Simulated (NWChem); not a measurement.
# CH6AlF2N; SMILES of its parts N.[CH3][Al]([F])[F]

```xyz
11

Al     0.0018     0.1232     0.2511
F      1.4151    -0.5014     0.9190
F     -1.4047    -0.5082     0.9272
C     -0.0045     1.9708    -0.3674
H     -0.0007     2.6708     0.4850
H     -0.8988     2.2123    -0.9667
H      0.8822     2.2150    -0.9767
N      0.0002    -1.0406    -1.4257
H     -0.8307    -0.9011    -2.0023
H      0.0118    -2.0216    -1.1390
H      0.8197    -0.8855    -2.0146
```
Atoms are numbered in this order, from 1.

This is a stationary point of PBE0/def2-SVP (NWChem), point group Cs. 

Problem. Is it a minimum? If not, what does it relax to?

Solution. No. It has an imaginary frequency of 98i cm⁻¹. Following that mode (on a finer grid) lowers the energy by 0.5 kcal/mol and ends, with real frequencies alone, at point group Cs:
```xyz
11

Al    -0.0808     0.1268     0.1991
F      1.2251    -0.5917     0.9871
F     -1.5783    -0.4355     0.7318
C      0.0746     1.9816    -0.3735
H      0.0338     2.6636     0.4924
H     -0.7429     2.2839    -1.0498
H      1.0288     2.1851    -0.8885
N      0.0041    -1.0593    -1.4596
H     -0.8546    -1.6122    -1.4904
H      0.7884    -1.7034    -1.3410
H      0.1120    -0.5814    -2.3542
```
